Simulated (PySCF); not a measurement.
PySCF was given this input:
```python
from pyscf import gto, scf, dft, solvent

mol = gto.M(
    atom='''
O    -0.34180530    0.10102109   -1.68704513
C    -0.13121664    0.04098022   -0.58326032
S     0.27585043   -0.09473859    0.97470948
H    -0.89186473    0.46176743    1.40057134
''',
    basis='def2-svp',
    charge=1,
    verbose=4,
)

mf = dft.RKS(mol)
mf.xc = 'm062x'
mf = mf.PCM()
mf.with_solvent.method = 'IEF-PCM'
mf.with_solvent.eps = 8.93
mf.kernel()
mf.analyze()
```

Question: What does this run give for the HOMO-LUMO gap, nuclear repulsion energy, number of basis functions, HOMO energy, total energy?

Answer: 
The HOMO-LUMO gap is 9.34 eV. The nuclear repulsion energy is 87.7584 Eh and the number of basis functions comes out as 51. The HOMO energy is -12.39 eV and the total energy comes out as -511.6025 Eh.
